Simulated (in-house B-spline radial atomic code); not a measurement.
Settings and results of a run for Db IX (Db8+). Method: scalar-relativistic (X2C) PBE0, spin-polarised, spherical fractional occupations, exact exchange averaged over the configuration, Fermi nucleus of rms radius 5.95995 fm. Calculated with an all-electron radial atomic-structure program (B-spline basis).

Command:
```bash
python run_scf.py task.json out
```
Settings (nuclear radius in fm, mass in u):
```
Z                105
configuration    [Rn] 5f11
hamiltonian      x2c
method           pbe0
spin_polarised   True
nucleus          fermi
rms_radius       5.95995
atomic_mass      268.12567
speed_of_light   137.035999084
exact_exchange   averaged over the configuration
```

Output (hartree, bohr):
```
 radial grid: 67 intervals, B-splines of order 8, outer radius 22.069 bohr

 iter        energy (Eh)    residual
    1      -39460.821502    2.46e+00
    2      -39487.932780    1.01e+00
    3      -39503.134652    2.45e-01
    4      -39503.892891    7.85e-02
    5      -39503.958788    2.22e-02
    6      -39503.967136    5.89e-03
    7      -39503.967778    1.25e-03
    8      -39503.967818    9.38e-05
    9      -39503.967818    2.93e-06
   10      -39503.967818    1.63e-07

 total energy                    -39503.96782
 kinetic                           52911.9775
 electron-nucleus                -105819.0563
 Hartree                           14026.5373
 exact exchange                     -152.8537
 exchange-correlation               -470.5727

 orbital      occ     eigenvalue          <r>       <r^2>       <1/r>       r_max
 1s up      1.000     -5921.4787    0.0100279 0.000150135     193.784    0.005073
 1s down    1.000     -5921.4788    0.0100279 0.000150135     193.784    0.005073
 2s up      1.000     -1173.3426    0.0451507   0.0024961     47.6112     0.03853
 2s down    1.000     -1173.3414    0.0451506  0.00249608     47.6113     0.03853
 2p up      3.000      -933.1434    0.0441084  0.00241154     29.8454     0.03363
 2p down    3.000      -933.1421    0.0441082  0.00241151     29.8455     0.03363
 3s up      1.000      -312.8504     0.119376   0.0164956      16.264      0.1113
 3s down    1.000      -312.8213     0.119371   0.0164944      16.265      0.1113
 3p up      3.000      -247.6815     0.126177   0.0186183      11.664      0.1166
 3p down    3.000      -247.6488     0.126171   0.0186167     11.6647      0.1166
 3d up      5.000      -197.3651       0.1172   0.0160543     10.2195     0.09671
 3d down    5.000      -197.3344     0.117192   0.0160519     10.2203     0.09671
 4s up      1.000       -89.6497     0.256924   0.0747298     6.75509       0.247
 4s down    1.000       -89.6321     0.256939   0.0747357     6.75389       0.247
 4p up      3.000       -68.2942      0.28113   0.0899462     5.20628      0.2688
 4p down    3.000       -68.2794      0.28112   0.0899337     5.20596      0.2688
 4d up      5.000       -49.3054      0.29246   0.0983933     4.55906      0.2731
 4d down    5.000       -49.2880      0.29241    0.098347     4.55922      0.2731
 5s up      1.000       -25.1663     0.516444    0.298351     3.01674      0.4979
 5s down    1.000       -25.0799     0.515804    0.297634     3.02256      0.4975
 5p up      3.000       -18.1307     0.584436    0.383355     2.40163      0.5575
 5p down    3.000       -18.0204     0.583729    0.382484     2.40575      0.5569
 4f up      7.000       -31.5218     0.280528   0.0910244     4.18693      0.2317
 4f down    7.000       -31.4879     0.280594   0.0910587     4.18574      0.2318
 5d up      5.000       -11.4304     0.668866    0.506683     2.00515      0.6201
 5d down    5.000       -11.2932     0.668464    0.506242     2.00716      0.6194
 6s up      1.000        -7.3765       1.0645     1.25932      1.3217       1.004
 6s down    1.000        -7.3024      1.06875     1.26922     1.31354       1.006
 6p up      3.000        -5.3919       1.2627      1.7727     1.04569       1.179
 6p down    3.000        -5.3414      1.26942     1.79104     1.03772       1.184
 5f up      7.000        -5.3554     0.829529    0.798997     1.55986       0.708
 5f down    4.000        -5.2578      0.83302    0.806974     1.55566       0.708
```

Cost of the run: 1.4 s on 1 thread of Arm Neoverse N1 (shared host).

One-electron X2C: radii and densities carry no picture-change correction, so inner-shell <1/r> comes out high (for 1s by about 2 % at Z = 33, 5 % at 54, 10 % at 75, 30 % at 118) and <r> low.
